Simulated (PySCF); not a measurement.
Nuclear repulsion and electron count by hand

System: CH$_{3}$S as the mercaptomethyl radical, CH$_{2}$SH (one hydrogen on sulfur), doublet, geometry from GFN2-xTB. Level: MP2/aug-cc-pVDZ (PySCF). Sums are taken with unrounded values, so a last digit can differ.

Coordinates (Å):

```
atom         x         y         z
----  --------  --------  --------
C1     0.08134   1.12204  -0.12551
S2    -0.07292  -0.56204   0.13310
H3     0.80181  -0.95782  -0.79481
H4    -0.53277   1.73924   0.49787
H5     0.40959   1.47897  -1.07958
```

**Question.** Work out the nuclear repulsion energy and the numbers of alpha and beta electrons.

**Answer.** In atomic units each pair adds Z_i Z_j / r_ij, with r in bohr (1 bohr = 0.529177 Å).
| pair | r (Å) | r (bohr) | Z_i Z_j | term (Eh) |
|---|---|---|---|---|
| C1-S2 | 1.7108 | 3.2329 | 96 | 29.6946 |
| C1-H3 | 2.3006 | 4.3475 | 6 | 1.3801 |
| C1-H4 | 1.0708 | 2.0236 | 6 | 2.9651 |
| C1-H5 | 1.0702 | 2.0225 | 6 | 2.9667 |
| S2-H3 | 1.3352 | 2.5232 | 16 | 6.3412 |
| S2-H4 | 2.3750 | 4.4880 | 16 | 3.5650 |
| S2-H5 | 2.4226 | 4.5781 | 16 | 3.4949 |
| H3-H4 | 3.2751 | 6.1890 | 1 | 0.1616 |
| H3-H5 | 2.4845 | 4.6951 | 1 | 0.2130 |
| H4-H5 | 1.8558 | 3.5070 | 1 | 0.2851 |
The sum is 51.0672 Eh; PySCF gives 51.0672 Eh. The atomic numbers add up to 25, so at charge +0 there are 25 electrons; multiplicity 2 means 1 unpaired, so 13 alpha and 12 beta.
